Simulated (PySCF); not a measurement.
A PySCF script (with the pyscf-properties extension) for the NMR shieldings of SMILES C=C[Se][SiH2]N([SiH3])[SiH3], C2H11NSeSi3, on a GFN2-xTB geometry:

```python
import basis_set_exchange as bse
import numpy as np
from pyscf import gto, dft
from pyscf.prop import nmr

atoms = """
C     3.579924    0.526934    0.101412
C     3.277260   -0.601636   -0.516169
Se    1.552335   -1.337974   -0.812234
Si    0.221122    0.337918   -0.067072
N    -1.432798   -0.047687   -0.382105
Si   -2.023048   -1.638084   -0.821264
Si   -2.567531    1.257195   -0.142801
H     2.834741    1.183972    0.513708
H     4.607135    0.833716    0.212470
H     4.048322   -1.246965   -0.915840
H     0.582116    1.556243   -0.796139
H     0.424732    0.518762    1.376074
H    -3.267242   -1.847729   -0.081230
H    -2.257043   -1.644558   -2.267355
H    -1.030635   -2.635771   -0.429338
H    -2.008386    2.458707   -0.756816
H    -3.815107    0.869185   -0.787762
H    -2.734656    1.464089    1.296045
"""
names = dict.fromkeys(["C", "Se", "Si", "N", "H"], "pcSseg-1")
basis = {el: gto.basis.parse(bse.get_basis(n, elements=[el], fmt="nwchem")) for el, n in names.items()}
mol = gto.M(atom=atoms, basis=basis, charge=0, verbose=0)
mf = dft.RKS(mol, xc="PBE0")
mf.grids.level = 2
mf.grids.alignment = dft.numint.BLKSIZE   # the property module wants whole blocks of grid points
mf.conv_tol = 1e-9
mf.kernel()

calc = nmr.RKS(mf)   # GIAO
C = mf.mo_coeff
Co = C[:, mf.mo_occ > 0]
resp = mf.gen_response(singlet=True, hermi=2)
def vind(x):   # induced exchange potential for any number of trial vectors
    d = np.einsum("pi,xij,qj->xpq", C, 2 * x.reshape(-1, C.shape[1], Co.shape[1]), Co, optimize=True)
    return np.einsum("xpq,pi,qj->xij", resp(d - d.transpose(0, 2, 1)), C, Co, optimize=True).ravel()
mo1, _ = nmr.rhf.solve_mo1(calc, with_cphf=vind)
sigma = calc.kernel(mo1)
for i, s in enumerate(sigma):   # ppm
    print("%2d %-2s %9.2f" % (i, mol.atom_pure_symbol(i), np.trace(s) / 3))
```

Q: What are the results?

A: 
```
 0 C      62.51
 1 C      45.82
 2 Se   1881.38
 3 Si    368.42
 4 N     287.29
 5 Si    397.33
 6 Si    395.47
 7 H      26.42
 8 H      25.97
 9 H      25.25
10 H      25.92
11 H      25.83
12 H      27.01
13 H      26.93
14 H      26.86
15 H      26.89
16 H      26.91
17 H      26.90
```

These numbers come from an equivalent density-fitted implementation of the same equations, which agrees with the script to about 0.01 ppm for H and up to a few tenths of a ppm for heavy atoms, so last digits may differ.

Relativistic effects, spin–orbit coupling among them, are left out; they matter for Se and for the light atoms bonded to it.

Size and cost of the density-fitted run: 219 basis functions, 87 s wall time on 1 thread of an Arm Neoverse N1, shared host; peak memory 1.1 GiB.
